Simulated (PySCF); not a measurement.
BiI3 (SMILES [I][Bi]([I])[I]), singlet, geometry from GFN2-xTB (such geometries of metal compounds can be far from the true shape) (core potentials on Bi, I).

PySCF was given this input:
```python
from pyscf import gto, scf, dft

mol = gto.M(
    atom='''
Bi   -0.00303733   -0.01332568    0.92117636
I     0.41268267   -2.36086336   -0.51376290
I     1.84681524    1.54675341   -0.45250688
I    -2.25474133    0.83497847   -0.47632715
''',
    basis='def2-svpd',
    ecp={'Bi': 'def2-svpd', 'I': 'def2-svpd'},
    verbose=4,
)

mf = dft.RKS(mol)
mf.xc = 'revpbe'
mf = mf.density_fit(auxbasis='def2-universal-jkfit')
mf.kernel()
```

Problem. Give the number of basis functions at the level DF-REVPBE/def2-SVPD run with PySCF.

Solution. 137

Problem. Estimate the HOMO energy that DF-REVPBE/def2-SVPD returns for this input.

Solution. -6.35 eV

Problem. Give the dipole moment at the level DF-REVPBE/def2-SVPD.

Solution. 2.43 D

Problem. Give the Mulliken (on the basis functions themselves) charges in atom order at the level DF-REVPBE/def2-SVPD.

Solution. Bi1 0.66, I2 -0.22, I3 -0.22, I4 -0.22

Problem. Predict the total energy from DF-REVPBE/def2-SVPD.

Solution. -1108.0742 Eh

Problem. What is the computed HOMO-LUMO gap (DF-REVPBE/def2-SVPD)?

Solution. 2.89 eV
